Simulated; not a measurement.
Ga(NCMe)H3 (C₂H₆GaN), relaxed as a singlet with RKS r2SCAN-D4/def2-SVP, starting from the GFN1-xTB geometry. Force threshold 0.02 eV/Å.

Start:

Cartesian coordinates in Å:
```
Ga -2.164 0.669 -1.037
N -0.301 0.101 -0.149
C 0.695 -0.211 0.330
C 1.947 -0.603 0.934
H 2.570 0.277 1.099
H 2.475 -1.294 0.277
H 1.760 -1.092 1.890
H -2.788 -0.748 -1.083
H -1.580 1.261 -2.342
H -2.614 1.641 0.081
```

```tsv
step	energy (eV)	largest force component (eV/Å)	SCF passes
1	-56027.1432	1.236	25
2	-56027.1668	0.123	31
3	-56027.1683	0.052	31
4	-56027.1685	0.019	24
```

Force components are those of the run's own axes.

End:

```xyz
10

Ga   -2.153    0.666   -1.032
N    -0.307    0.101   -0.151
C     0.697   -0.213    0.331
C     1.952   -0.604    0.936
H     2.581    0.283    1.103
H     2.486   -1.302    0.274
H     1.765   -1.098    1.901
H    -2.808   -0.763   -1.088
H    -1.581    1.273   -2.365
H    -2.632    1.658    0.090
```

By distances, no bond broke or formed. The bond that changes most is Ga1–H9, from 1.55 to 1.57 Å (atoms count from 1).

No frequencies were taken in this run, so the end may be a saddle point.

Run time 6 s (4 threads of AMD EPYC 7B13 on a shared host).
